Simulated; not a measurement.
Cr tetrapyrazinoporphyrazine (C₂₄H₈CrN₁₆), 49 atoms. Hardware: 2 threads of AMD EPYC 7R13 on a shared host and a share (18 GiB) of an NVIDIA H100 80GB HBM3.

Correlated methods freeze 45 core orbitals; core or outer-core shells of Cr are correlated, in sets that lack core-valence functions. Single mean-field runs in def2-SVP, def2-mTZVP are fitted with def2-universal-jkfit.

Q: How many basis functions does each of these runs have, and roughly what does it cost? r2SCAN-D4/def2-SVP, charge 0 quintet, energy and forces, from earlier orbitals; r2SCAN-D4/def2-SVP, charge -1 quartet at the geometry of the charge 0 quintet, energy, from earlier orbitals; PBE-QIDH/def2-SVP, charge 0 triplet, energy, from earlier orbitals; HF/def2-SVP, charge 0 quintet, energy, from earlier orbitals; PBE-D4/def2-SVP, charge -1 sextet at the geometry of the charge 0 quintet, energy, from earlier orbitals; r2SCAN-D4/def2-mTZVP, charge 0 quintet, energy, from earlier orbitals; PBE with 10 % exact exchange/def2-SVP, charge 0 triplet, energy, from earlier orbitals; r2SCAN-D4/def2-SVP, charge 0 triplet, relaxation, 3 steps; r2SCAN-D4/def2-SVP, charge 1 sextet at the geometry of the charge 0 quintet, energy, from earlier orbitals; PBE with 5 % exact exchange/def2-SVP, charge 0 quintet, energy, from earlier orbitals; B2PLYP/def2-SVP, charge 0 triplet, energy, from earlier orbitals; PBE with 5 % exact exchange/def2-SVP, charge 0 triplet, energy, from earlier orbitals.

A: Other jobs shared the machine, so times can vary by a factor of up to 3. A dash marks memory too small to be measured apart from the calling script's.

| run | functions | fitting or Cholesky vectors | wall time | peak host memory (GiB) |
| --- | --- | --- | --- | --- |
| PBE with 5 % exact exchange/def2-SVP, charge 0 quintet, energy, from earlier orbitals | 631 | 3440 | 9.6 s | – |
| PBE-D4/def2-SVP, charge -1 sextet at the geometry of the charge 0 quintet, energy, from earlier orbitals | 631 | 3440 | 10 s | – |
| r2SCAN-D4/def2-SVP, charge -1 quartet at the geometry of the charge 0 quintet, energy, from earlier orbitals | 631 | 3440 | 12 s | 1.8 |
| HF/def2-SVP, charge 0 quintet, energy, from earlier orbitals | 631 | 3440 | 12 s | – |
| r2SCAN-D4/def2-SVP, charge 0 quintet, energy and forces, from earlier orbitals | 631 | 3440 | 13 s | 1.6 |
| r2SCAN-D4/def2-SVP, charge 1 sextet at the geometry of the charge 0 quintet, energy, from earlier orbitals | 631 | 3440 | 14 s | 1.7 |
| r2SCAN-D4/def2-mTZVP, charge 0 quintet, energy, from earlier orbitals | 817 | 3440 | 17 s | 1.7 |
| PBE with 5 % exact exchange/def2-SVP, charge 0 triplet, energy, from earlier orbitals | 631 | 3440 | 31 s | – |
| r2SCAN-D4/def2-SVP, charge 0 triplet, relaxation, 3 steps | 631 | 3440 | 43 s | – |
| PBE with 10 % exact exchange/def2-SVP, charge 0 triplet, energy, from earlier orbitals | 631 | 3440 | 59 s | – |
| PBE-QIDH/def2-SVP, charge 0 triplet, energy, from earlier orbitals | 631 | 3440 | 66 s | 3.8 |
| B2PLYP/def2-SVP, charge 0 triplet, energy, from earlier orbitals | 631 | 3440 | 1.7 min | 3.8 |
